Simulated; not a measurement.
Input (PBE0/def2-SVP):

Input:
```yaml
crystal:
  periodic: [false, false, false]
  atoms:
    - {symbol: C, position_ang: [-1.97382677, 0.22696237, 0.26162228]}
    - {symbol: C, position_ang: [-1.61087986, -1.08532423, 0.28718664]}
    - {symbol: O, position_ang: [-0.32541753, -1.29716267, 0.12051672]}
    - {symbol: C, position_ang: [0.24870522, -0.03160963, -0.03279016]}
    - {symbol: C, position_ang: [-0.74043031, 0.91008666, 0.05030731]}
    - {symbol: C, position_ang: [1.68065229, 0.02305711, -0.23530564]}
    - {symbol: O, position_ang: [2.29298358, 1.05845570, -0.38058643]}
    - {symbol: H, position_ang: [-2.95910483, 0.64047378, 0.37480889]}
    - {symbol: H, position_ang: [-0.58844774, 1.97354823, -0.03251414]}
    - {symbol: H, position_ang: [2.18170079, -0.96339996, -0.24785964]}
basis:
  gaussian:
    orbitals: def2-SVP
hamiltonian:
  xc: {name: PBE0}
magnetization: {spin_polarized: true, initial_magnetization: 1}
```

Output:

```
Functional definition: PBE0
integrals: 0.07 GiB planned
1143 factors; integrals over basis functions are off by at most 1.5e-3 eV
mean field: 0.79 GiB planned
mean field evaluation 1: about -9300.8910 eV, gradient 3.5e1 eV
mean field evaluation 2: about -9277.5590 eV, gradient 7.7e1 eV
mean field evaluation 4: about -9306.2742 eV, gradient 5.5e0 eV
mean field evaluation 8: about -9306.7850 eV, gradient 1.4e0 eV
mean field evaluation 16: about -9306.7967 eV, gradient 1.7e-2 eV
mean field evaluation 32: about -9306.7967 eV, gradient 1.2e-5 eV
mean field -9306.79666172 eV, -342.0184689448 hartree, gradient 1.2e-5 eV, S^2 0.766348; 0 other end points of the search recorded, 0 dependent functions left out
reference -9306.79668263 eV, -342.0184697133 hartree; 25, 24 occupied and 88, 89 virtual orbitals, 1143 factors
Total energy: -9306.79668263 eV, -342.0184697133 hartree
```

It need not be the lowest isomer of its formula.
